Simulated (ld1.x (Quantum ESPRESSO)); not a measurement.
## Pseudopotential generation for Ni (Z = 28): PAW, PBEsol, scalar-relativistic.

Ni (Z = 28), PAW, made with ld1.x (Quantum ESPRESSO) 7.5 (PBEsol, scalar-relativistic). Core [Ne], reference 3s2 3p6 3d8 4s1.75 4p0.25. Waves: 3s (bound): rcut 1.00, rcutus 1.20 bohr; 4s (bound): rcut 1.00, rcutus 1.20 bohr; 3p (bound): rcut 1.10, rcutus 1.25 bohr; 4p (bound): rcut 1.10, rcutus 1.25 bohr; 3d (bound): rcut 0.95, rcutus 1.10 bohr; 3d channel at 0.3 Ry: rcut 0.95, rcutus 1.10 bohr. Local part: all-electron potential smoothed inside 1.00 bohr (lloc = -1). Core correction: a·sin(br)/r model core, default radius (ld1.x builds one for every PAW set, though the input has nlcc=.false.). Augmentation charge: BESSEL, radius 0.85 bohr.

What the tests gave:

```
Largest excitation error                  : +15 meV (all-electron minus pseudo) for 3s2 3p6 3d9 4s1 4p0, out of 7 test configurations
Lowest eigenvalue of the overlap operator : -2.54 (p channel); it is negative, so in a basis up to 400 Ry S is not positive definite and the file is unfit for use
```

The ghost test of this file was not conclusive. Its overlap operator is not positive definite in a basis up to 400 Ry (lowest eigenvalue p -2.54), so the file is unfit for use: the generalised eigenproblem breaks down once the basis is large enough, and its test numbers describe a broken file.

Generation and tests took about 4.6 s on one core of a shared server CPU.
